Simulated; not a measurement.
Species: Md+. Configuration: [Hg] 5f13 6p5 7s1 6f1 (not the ground configuration). Method: Dirac Kohn-Sham, PBE, spin-unpolarised, spherical densities, finite nucleus; open shells fill j = l - 1/2 first; Fermi nuclear charge, rms radius 5.89 fm (estimated from 0.836 A^(1/3) + 0.57 fm); computed with a radial shooting solver on a logarithmic mesh with Libxc functionals.

Spin-orbit splittings of the eigenvalues, e(l+1/2) - e(l-1/2), with zeta = 2 splitting/(2l+1) and mean radii in bohr:

shell,occ.,splitting (eV),zeta (eV),<r> j=l-1/2,<r> j=l+1/2
2p,6,6158,4106,0.03877,0.05031
3p,6,1453,968.8,0.1188,0.1394
3d,10,277.0,110.8,0.1196,0.1255
4p,6,396.2,264.2,0.2712,0.3103
4d,10,69.94,27.98,0.3037,0.3148
4f,14,19.54,5.584,0.2971,0.3024
5p,6,103.4,68.91,0.5727,0.6549
5d,10,15.21,6.085,0.7145,0.7426
5f,13,2.181,0.6232,1.045,1.082
6p,5,16.08,10.72,1.361,1.628
6d,0,0.9468,0.3787,2.437,2.580
6f,1,0.007934,0.002267,8.259,8.298
7p,0,1.788,1.192,3.784,4.468

The run behind this took 0.22 s (wall time) on one thread (processor not recorded).
